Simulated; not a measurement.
Results of a calculation; reference values are marked as such.
Charge is removed step by step from the 4p down level of the radon ion Rn2+, starting from [Ar] 3d10 4s2 4p(up 3, down 3) 4d10 4f14 5s2 5p6 5d10 6s2 6p4. Code: a radial shooting solver on a logarithmic mesh with Libxc functionals. Model: scalar-relativistic Kohn-Sham, PBE, spin-polarised, spherical densities, point nucleus; open shells are filled with parallel spins first (spin-orbit coupling, left out, can overturn this in heavy ions).

| removed (e) | E - E(0) (eV) | eigenvalue (eV) | E minus straight line (eV) |
|---|---|---|---|
| 0 | 0.000 | -816.98 | 0.000 |
| 0.1 | 81.734 | -820.42 | -1.572 |
| 0.2 | 163.81 | -823.88 | -2.799 |
| 0.3 | 246.24 | -827.36 | -3.679 |
| 0.4 | 329.01 | -830.86 | -4.211 |
| 0.5 | 412.14 | -834.37 | -4.392 |
| 0.6 | 495.61 | -837.89 | -4.223 |
| 0.7 | 579.44 | -841.43 | -3.700 |
| 0.8 | 663.62 | -844.98 | -2.823 |
| 0.9 | 748.16 | -848.55 | -1.590 |
| 1 | 833.06 | -852.14 | 0.000 |

Removing the whole electron costs 833.06 eV by Delta-SCF, against 816.98 eV from minus the eigenvalue at the starting occupation. Slater's transition state (half an electron removed) gives 834.37 eV. Integrating minus the eigenvalue over the occupation (Janak's theorem) gives 834.43 eV. In this scalar-relativistic scheme the density is built from large components alone, so the theorem holds only approximately. The mean slope of the eigenvalue, de/dn, is 35.2 eV per electron.

Run times: 11 timed runs behind this took 0.32 to 0.42 s of wall time each (median 0.34 s), on one thread (processor not recorded).
